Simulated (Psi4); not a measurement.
Approach curve of the dimer ClF ··· H2Se (SMILES FCl and [SeH2]). Monomers: optimised at B3LYP-D3(BJ) (def2-TZVP), held rigid. Orientation: lowest of the rigid-body minima from ten starts at GFN2-xTB (searched outside a hard wall at short contacts). Only R, the distance of the centres of mass, is varied, so the lowest point isn't the relaxed dimer. The shortest distances reach bonding range, where SAPT0 and rigid monomers are unreliable.

Computed with SAPT0/jun-cc-pVDZ, frozen core (Psi4).

Components in kcal/mol:

```json
[
 {"R / Å": "3.16", "electrostatics": "-20.63", "exchange": "48.35", "induction": "-16.27", "dispersion": "-6.15", "total": "5.30"},
 {"R / Å": "3.36", "electrostatics": "-11.70", "exchange": "25.86", "induction": "-8.82", "dispersion": "-4.11", "total": "1.23"},
 {"R / Å": "3.57", "electrostatics": "-6.68", "exchange": "13.32", "induction": "-4.69", "dispersion": "-2.74", "total": "-0.79"},
 {"R / Å": "3.86", "electrostatics": "-3.32", "exchange": "5.28", "induction": "-2.00", "dispersion": "-1.61", "total": "-1.65"},
 {"R / Å": "4.12", "electrostatics": "-1.94", "exchange": "2.29", "induction": "-0.95", "dispersion": "-1.01", "total": "-1.61"},
 {"R / Å": "4.68", "electrostatics": "-0.79", "exchange": "0.37", "induction": "-0.21", "dispersion": "-0.40", "total": "-1.02"},
 {"R / Å": "5.40", "electrostatics": "-0.37", "exchange": "0.04", "induction": "-0.04", "dispersion": "-0.15", "total": "-0.51"},
 {"R / Å": "6.32", "electrostatics": "-0.19", "exchange": "0.00", "induction": "-0.01", "dispersion": "-0.05", "total": "-0.24"},
 {"R / Å": "7.63", "electrostatics": "-0.09", "exchange": "0.00", "induction": "0.00", "dispersion": "-0.01", "total": "-0.11"}
]
```
